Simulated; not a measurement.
A set of 12 reactions (hydrogenolysis), with CCSD(T)/CBS values in kJ/mol:

```
                                                    reaction     ΔE
        `[CH3][In]([Cl])[SeH]` + H₂ → `[Cl][InH][SeH]` + CH₄  -30.3
             `[SiH3]CC1C[SiH2]1` + H₂ → `CC1C[SiH2]1` + SiH₄  -27.4
     `C[CH](C)[InH][CH](C)C` + H₂ → `C[CH](C)[InH2]` + `CCC`  -49.6
              `CO[Si](O)(Cl)Cl` + H₂ → `CO[SiH](Cl)Cl` + H₂O   86.6
             `O=C=[N][AlH][Cl]` + H₂ → `O=C=[N][AlH2]` + HCl  148.1
`F[SiH]([SiH3])[SiH2]Cl` + H₂ → `F[SiH]([SiH3])[SiH3]` + HCl   71.5
                       `CC1=C(F)C1C` + H₂ → `CC1C=C1F` + CH₄  -47.2
           `[F][GeH2][SiH2]Cl` + H₂ → `Cl[SiH2][GeH3]` + H–F   20.1
                `CS[Si]O[SiH3]` + H₂ → `CS[SiH]` + `O[SiH3]`  112.3
                           `C=COCCCC` + H₂ → `C=COCC` + `CC`  -59.4
             `C[SiH2][SnH2][F]` + H₂ → `C[SiH2][SnH3]` + H–F   36.7
                   `CC(Cl)[SiH2]N` + H₂ → `N[SiH2]CCl` + CH₄  -60.5
```

Isolated molecules relaxed with PBE0-D4/def2-TZVP; ΔE leaves out vibrations. CCSD(T)/CBS is the MP2 limit (def2-TZVPP, def2-QZVPP) plus CCSD(T) − MP2 in def2-TZVPP, frozen cores. This one scheme is used for every species. DFT in def2-TZVPP. B3LYP here is the variant with VWN-RPA as its local correlation; programs differ in this. def2 core potentials past Kr. For Ge, In, Se, Sn outer-core shells are correlated without core-valence functions, which leaves a few kJ/mol of doubt a bond. Scalar relativity is left out up to krypton. One conformer a species, not always the lowest.

Problem. Give the mean, mean absolute and largest difference (level minus CCSD(T)/CBS, kJ/mol) for: PBE0-D4, ωB97X-V, PBE, PBE0, B3LYP, HF/def2-TZVPP, SCS-MP2/def2-TZVPP, CCSD/def2-TZVPP, CCSD(T)/def2-TZVPP, HF/def2-QZVPP, MP2/def2-QZVPP, SCS-MP2/def2-QZVPP, HF/CBS(def2), MP2/CBS(def2). (Estimate.)

Solution. Computed: 
```csv
level,mean,mean absolute,largest
PBE0-D4,-3.8,4.4,-13.1
ωB97X-V,-1.9,4.9,-15.3
PBE,-6.0,7.6,-15.0
PBE0,-9.0,9.0,-22.2
B3LYP,-9.5,12.2,-26.9
HF/def2-TZVPP,-18.3,19.7,-51.7
SCS-MP2/def2-TZVPP,-0.3,2.6,8.5
CCSD/def2-TZVPP,-6.8,6.8,-13.5
CCSD(T)/def2-TZVPP,-2.8,3.2,-9.2
HF/def2-QZVPP,-17.7,19.4,-51.6
MP2/def2-QZVPP,5.8,5.8,9.0
SCS-MP2/def2-QZVPP,1.4,2.5,8.3
HF/CBS(def2),-17.6,19.3,-51.6
MP2/CBS(def2),6.8,6.8,11.2
```

The largest T1 diagnostic in the set is 0.016, for `O=C=[N][AlH2]` (customary mark 0.02).

CCSD(T)/CBS is a level of theory with its own doubt, and the functionals carry their triple-zeta basis error, so these figures describe this set and don't rank the functionals.

Wall-clock times of runs on species here (2 to 22 atoms): CCSD(T)/def2-QZVPP single point (7 runs), 0.15 s to 4.8 min each on 2 threads; wB97X-V/def2-TZVPP single point (33 runs), 0.15 to 18 s each on 2 to 4 threads, plus one NVIDIA H100 GPU for 3 of the runs; PBE0-D4/def2-TZVP relaxation (33 runs), 0.15 to 79 s each on 2 to 4 threads, plus one NVIDIA H100 GPU for 3 of the runs; PBE0-D4/def2-TZVP vibrational analysis (26 runs), 0.15 s to 10 min each on 2 to 4 threads. They ran on various AMD EPYC, Arm Neoverse and Intel Xeon processors (where recorded). Some hosts and some GPUs were shared with other jobs. The program was a development build.
